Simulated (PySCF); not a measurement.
An unknown gives this computed stick spectrum. Method used: TDDFT PBE0/def2-SVPD, vertical, gas phase, core orbitals frozen in the response (PySCF 2.14.0, density-fitted response routines). Geometries: GFN2-xTB, one conformer each.

```csv
state,λ (nm),f
S1,263.3,0.0007
S2,203.7,0.0008
S3,188.7,0.0008
S4,178.9,0.0030
S5,164.4,0.0016
S6,161.2,0.0028
```

Triplets computed (Tamm–Dancoff): 3.96, 5.06 eV.

Orbital energies (eV): HOMO-3 -9.44, HOMO-2 -8.68, HOMO-1 -8.07, HOMO -7.36, LUMO -0.70, LUMO+1 0.68, LUMO+2 1.30.

Question: Which structure fits? All have the formula C4H7NO2.
A. `COCOCC#N`
B. `C1OC(N=C)OC1`
C. `CN(C)C(=O)C=O`

Answer: B. Its S1 lies at 4.71 eV; the nearest of the others has S1 at 3.30 eV. S1 is HOMO→LUMO (95%). Löwdin shares by element: HOMO nitrogen 45%, oxygen 22% or more, carbon 15% or more (atoms not listed hold the other 18%); LUMO carbon 39% or more, nitrogen 34%, hydrogen 15% or more. At the same level the other candidates give, for their lowest levels:
- `CN(C)C(=O)C=O`: 376 nm (f 0.001); 284 nm (f 0.052); 259 nm (f 0.007); 184 nm (f 0.022); 180 nm (f 0.008); T1 2.69 eV; HOMO -7.44, LUMO -2.19 eV
- `COCOCC#N`: 169 nm (f 0.011); 167 nm (f 0.012); 165 nm (f 0.000); 158 nm (f 0.012); 153 nm (f 0.007); T1 6.31 eV; HOMO -8.50, LUMO -0.02 eV

Timing: 3 timed runs behind this (TDDFT PBE0/def2-SVPD; inputs of 14 atoms) took 45 to 48 s of wall time each, on one thread of Arm Neoverse N1 (where recorded). Some hosts were shared with other jobs, which can slow a run.
